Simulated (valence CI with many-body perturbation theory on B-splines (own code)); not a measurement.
**E1 line list for Ts CXII**

Method: valence CI with perturbative core correlation (CI+MBPT): four valence electrons over a frozen Dirac-Fock core [He], a basis of 11 s, 11 p, 9 d, 7 f, 5 g, 2 h, 1 i functions for each j, with the one-electron correlation potential Σ1 (screened to all orders), the two-electron term Σ2, the three-electron term Σ3, Breit, model QED; selected single and double excitations, second order for the rest (own B-spline code, finite nucleus).

The last digits are not significant, and no measured levels were compared; by estimate large intervals hold to a few tenths of a per cent, small ones and those within an open d or f shell to about a per cent. Among the levels kept, up to 300 cm⁻¹ of a level comes from second order outside the variational space, and about a tenth of that is noise between levels of different J, which matters for small intervals. The start configuration was taken from a lighter ion of the sequence.

Lines 101 to 150 of 236 in falling wavelength, among levels below 3511.0 Ry, chosen from the strongest by gf and those to the six lowest levels. Wavelengths and rates use the calculated energies. Electric multipoles are in the length gauge, E1 and E2 with the static RPA response of the core. Weak lines are less certain than strong ones. Lines between different terms over intervals too small for the method are left out, as are lines whose strength nearly cancels. The highest levels of a list are the least certain.

Levels are named by their leading jj configuration (3d3/2^4 stands for four electrons in 3d with j = 3/2), which in mixed levels can hold well under half, so a name can repeat and another be missing. Letters in brackets count levels of one name in rising energy.

```csv
λ vac (nm),Upper,Lower,A (s⁻¹),S (a.u.)
0.1834,(2s^2 2p1/2 4p1/2) J=0,(2s 2p1/2^2 3p3/2) J=1,5.64e+12,1.72e-05
0.1761,(2s^2 2p1/2 4p1/2) J=1,(2s^2 2p1/2 3d3/2) J=1,4.96e+13,4.01e-04
0.1756,(2s 2p1/2^2 4p1/2) J=0,(2s 2p1/2^2 3d3/2) J=1,2.94e+14,7.86e-04
0.1756,(2s 2p1/2^2 4p1/2) J=1,(2s 2p1/2^2 3d3/2) J=1,4.91e+13,3.94e-04
0.1756,(2s 2p1/2^2 4p1/2) J=1,(2s 2p1/2^2 3d3/2) J=2,2.44e+14,1.95e-03
0.1755,(2s^2 2p1/2 4p1/2) J=1,(2s^2 2p1/2 3d3/2) J=2,2.45e+14,1.96e-03
0.1751,(2s^2 2p1/2 4p1/2) J=0,(2s^2 2p1/2 3d3/2) J=1,2.85e+14,7.55e-04
0.1744,(2s 2p1/2^2 4s) J=1,(2s 2p1/2^2 3p3/2) J=1,1.22e+14,9.62e-04
0.1739,(2s 2p1/2^2 4s) J=1,(2s 2p1/2^2 3p3/2) J=2,6.17e+14,4.80e-03
0.1739,(2s^2 2p1/2 4s) J=0,(2s^2 2p1/2 3p3/2) J=1,7.41e+14,1.92e-03
0.1738,(2s^2 2p1/2 4s) J=1,(2s^2 2p1/2 3p3/2) J=1,1.23e+14,9.58e-04
0.1737,(2s 2p1/2^2 4s) J=0,(2s 2p1/2^2 3p3/2) J=1,7.33e+14,1.90e-03
0.1737,(2s^2 2p1/2 4s) J=1,(2s^2 2p1/2 3p3/2) J=2,6.20e+14,4.81e-03
0.1669,(2s 2p1/2^2 4s) J=1,(2s^2 2p1/2 3d3/2) J=1,8.88e+11,6.11e-06
0.1662,(2s 2p1/2^2 4s) J=0,(2s^2 2p1/2 3d3/2) J=1,5.74e+12,1.30e-05
0.1629,(2s 2p1/2^2 4p1/2) J=0,(2s^2 2p1/2 3p3/2) J=1,1.18e+12,2.52e-06
0.1187,(2s^2 2p1/2 3d3/2) J=2,(2s^2 2p3/2^2) J=2,7.52e+09,3.10e-08
0.1184,(2s^2 2p1/2 3d3/2) J=1,(2s^2 2p3/2^2) J=2,2.22e+08,5.47e-10
0.1151,(2s 2p1/2^2 3p3/2) J=2,(2s^2 2p3/2^2) J=2,1.32e+07,4.97e-11
0.1149,(2s 2p1/2^2 3p3/2) J=1,(2s^2 2p3/2^2) J=2,1.86e+09,4.17e-09
0.1124,(2s^2 2p1/2 4p1/2) J=1,(2s 2p1/2^2 3p1/2) J=0,1.50e+12,3.14e-06
0.1123,(2s^2 2p1/2 4s) J=1,(2s 2p1/2^2 3s) J=0,2.06e+12,4.33e-06
0.1113,(2s^2 2p1/2 4s) J=0,(2s 2p1/2^2 3s) J=1,3.29e+12,2.24e-06
0.1100,(2s^2 2p1/2 3d5/2) J=3,(2s^2 2p3/2^2) J=2,3.48e+08,1.60e-09
0.1100,(2s^2 2p1/2 3d5/2) J=2,(2s^2 2p3/2^2) J=2,2.07e+09,6.78e-09
0.1094,(2s^2 2p1/2 4s) J=1,(2s^2 2p1/2 3p1/2) J=0,5.73e+13,1.11e-04
0.1085,(2s 2p1/2^2 4s) J=1,(2s 2p1/2^2 3p1/2) J=0,5.64e+13,1.07e-04
0.1084,(2s 2p1/2^2 4s) J=1,(2s 2p1/2^2 3p1/2) J=1,1.14e+14,2.14e-04
0.1081,(2s 2p1/2^2 4s) J=0,(2s 2p1/2^2 3p1/2) J=1,1.66e+14,1.04e-04
0.1081,(2s^2 2p1/2 4s) J=0,(2s^2 2p1/2 3p1/2) J=1,1.69e+14,1.05e-04
0.1081,(2s^2 2p1/2 4s) J=1,(2s^2 2p1/2 3p1/2) J=1,1.14e+14,2.12e-04
0.1077,(2s 2p1/2^2 4p1/2) J=1,(2s 2p1/2^2 3s) J=0,2.83e+14,5.23e-04
0.1067,(2s^2 2p1/2 4p1/2) J=1,(2s^2 2p1/2 3s) J=1,5.93e+14,1.06e-03
0.1067,(2s^2 2p1/2 4p1/2) J=1,(2s^2 2p1/2 3s) J=0,2.94e+14,5.29e-04
0.1067,(2s 2p1/2^2 4p1/2) J=0,(2s 2p1/2^2 3s) J=1,8.74e+14,5.23e-04
0.1066,(2s 2p1/2^2 4p1/2) J=1,(2s 2p1/2^2 3s) J=1,5.87e+14,1.05e-03
0.1063,(2s^2 2p1/2 4p1/2) J=0,(2s^2 2p1/2 3s) J=1,8.71e+14,5.16e-04
0.1050,(2s 2p1/2^2 4p1/2) J=1,(2s^2 2p1/2 3p1/2) J=0,1.02e+13,1.74e-05
0.1032,(2s 2p1/2^2 4s) J=1,(2s^2 2p1/2 3s) J=0,9.70e+11,1.58e-06
0.08841,(2s^2 2p3/2^2) J=2,(2s 2p1/2^2 2p3/2) J=1,2.02e+13,3.45e-05
0.08804,(2s 2p3/2^3) J=2,(2p1/2^2 2p3/2^2) J=2,2.07e+13,3.48e-05
0.08773,(2s 2p3/2^3) J=1,(2p1/2^2 2p3/2^2) J=0,1.36e+13,1.36e-05
0.08759,(2s^2 2p3/2^2) J=0,(2s 2p1/2^2 2p3/2) J=1,4.25e+13,1.41e-05
0.08728,(2s^2 2p3/2^2) J=2,(2s 2p1/2^2 2p3/2) J=2,2.11e+13,3.46e-05
0.08692,(2s 2p3/2^3) J=1,(2p1/2^2 2p3/2^2) J=2,3.59e+13,3.50e-05
0.08294,(2s 2p1/2 2p3/2^2) J=2 [a],(2s^2 2p1/2 2p3/2) J=2,1.44e+13,2.03e-05
0.08291,(2s 2p1/2 2p3/2^2) J=2 [a],(2s^2 2p1/2 2p3/2) J=1,5.26e+14,7.39e-04
0.08278,(2s 2p1/2 2p3/2^2) J=3,(2s^2 2p1/2 2p3/2) J=2,5.25e+14,1.03e-03
0.08236,(2p1/2^2 2p3/2^2) J=2,(2s 2p1/2^2 2p3/2) J=1,1.58e+15,2.18e-03
0.08206,(2p1/2 2p3/2^3) J=1,(2s 2p1/2 2p3/2^2) J=1 [b],2.80e+15,2.29e-03
```

Time and hardware: the run behind this took 2.4 min of wall time on one thread of Arm Neoverse V2. The host was shared with other jobs.
